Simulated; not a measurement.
Molecule: CH₃BO, charge 1, multiplicity 2. 
Geometry from a B3LYP-D3(BJ)/def2-TZVP optimisation:
```xyz
6

B     -1.1484    -0.2071    -0.5707
H     -2.1131    -0.0085     0.2978
H     -1.9891     0.7400    -0.2234
H     -1.3505    -0.8443    -1.5339
O      1.2399     0.1355     0.4896
C      0.2126     0.0108     0.0661
```
Charge +1, spin multiplicity 2.

Basis-set convergence of Hartree-Fock and MP2 correlation energies (hartree) with the program. Valence correlation only, unless marked. Open shells are spin-unrestricted. Spin-orbit coupling is left out. Non-relativistic.

```json
[
 {"basis": "cc-pVDZ", "functions": "-", "E(HF)": "-138.79400", "E(corr, MP2)": "-0.38568"},
 {"basis": "cc-pVTZ", "functions": "132", "E(HF)": "…", "E(corr, MP2)": "…"}
]
```

**Question.** Some entries are withheld; supply them.

**Answer.** 
- cc-pVTZ, E(HF): -138.83491
- cc-pVTZ, E(corr, MP2): -0.47167
